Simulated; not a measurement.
Rh2+, 43 electrons, occupied as [Ar] 3d10 4s2 4p5 4d7 4f1 (not the ground configuration).

Method: scalar-relativistic Kohn-Sham, BLYP, spin-unpolarised, spherical densities, finite nucleus; Fermi nuclear charge, rms radius 4.4945 fm; computed with a radial shooting solver on a logarithmic mesh with Libxc functionals.

Energy parts (hartree):
part                        energy
total                  -4780.99748
kinetic                 4951.61893
electron-nucleus      -11489.86476
Hartree                 1895.13304
exchange-correlation    -137.88468

Orbitals (lengths in bohr, moments of r in powers of bohr; <r^-3> diverges for s and p1/2; r(max) is where P^2 peaks):
orbital  occ.  eigenvalue (hartree)   <r^-3>   r(max)      <r>     <r^2>
1s          2             -848.0631        -  0.02118  0.03263  0.001438
2s          2             -124.0106        -   0.1198   0.1419   0.02374
2p          6             -111.2867     3247  0.09573   0.1237   0.01869
3s          2             -23.15927        -   0.3514   0.3907    0.1747
3p          6             -18.97571    565.2   0.3446   0.3904    0.1772
3d         10             -12.28081    76.61   0.2912   0.3702    0.1638
4s          2              -4.18910        -   0.8770   0.9685     1.061
4p          5              -2.98947    93.09   0.9363    1.059     1.280
4d          7              -1.26611    8.011    1.101    1.360     2.186
4f          1              -0.22841  0.03329    4.606    5.176     30.93

The highest occupied level is 4f at -6.215 eV. The density falls to 0.001 e/bohr^3 at r = 4.10 bohr. The electron density at the nucleus is 1.238e+05 e/bohr^3 (large components only).

Run time: the run behind this took 0.16 s of wall time on one thread of Arm Neoverse N1. The host was shared, so the time is rough.
